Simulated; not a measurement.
Ra4+, configuration [Xe] 4f14 5d10 6s1 6p4 7p1 (not the ground configuration). All-electron calculation, scalar-relativistic Kohn-Sham, r2SCAN, spin-unpolarised, spherical densities, finite nucleus; meta-GGA in the generalised Kohn-Sham scheme; Fermi nuclear charge, rms radius 5.7211 fm. Program: a radial shooting solver on a logarithmic mesh with Libxc functionals.

Unscreened Slater integrals over Kohn-Sham orbitals (eV). Empty in this configuration: 6d.

integral,value
"F0(7p,7p)",6.2579
"F2(7p,7p)",3.5283
"F0(7p,6p)",7.5917
"F2(7p,6p)",2.4362
"G0(7p,6p)",0.43241
"G2(7p,6p)",0.62946
"F0(7p,6s)",7.7649
"G1(7p,6s)",0.78369
"F0(7p,5d)",8.1261
"F2(7p,5d)",1.3550
"G1(7p,5d)",0.30271
"G3(7p,5d)",0.31442
"F0(7p,6d)",7.2065
"F2(7p,6d)",3.0745
"G1(7p,6d)",1.4492
"G3(7p,6d)",1.2342
"F0(6p,6p)",12.940
"F2(6p,6p)",7.1529
"F0(6p,6s)",13.895
"G1(6p,6s)",8.9072
"F0(6p,5d)",15.595
"F2(6p,5d)",5.4570
"G1(6p,5d)",1.7615
"G3(6p,5d)",1.6613
"F0(6p,6d)",10.854
"F2(6p,6d)",5.4286
"G1(6p,6d)",5.9317
"G3(6p,6d)",3.7958
"F0(6s,6s)",15.233
"F0(6s,5d)",17.828
"G2(6s,5d)",3.2731
"F0(6s,6d)",11.312
"G2(6s,6d)",3.1768
"F0(5d,5d)",24.833
"F2(5d,5d)",13.185
"F4(5d,5d)",8.9503
"F0(5d,6d)",12.178
"F2(5d,6d)",3.1651
"F4(5d,6d)",1.4614
"G0(5d,6d)",0.65056
"G2(5d,6d)",0.86141
"G4(5d,6d)",0.73853
"F0(6d,6d)",9.6608
"F2(6d,6d)",5.2376
"F4(6d,6d)",3.5695

Derived for the open shells (J is the average intra-shell exchange parameter used in DFT+U). 6p: J = F2/5 = 1.431 eV. 7p: J = F2/5 = 0.7057 eV.

Timing: the calculation behind this needed 0.21 s of wall time on one thread of Arm Neoverse N1. The host was shared with other jobs, which can slow a run.
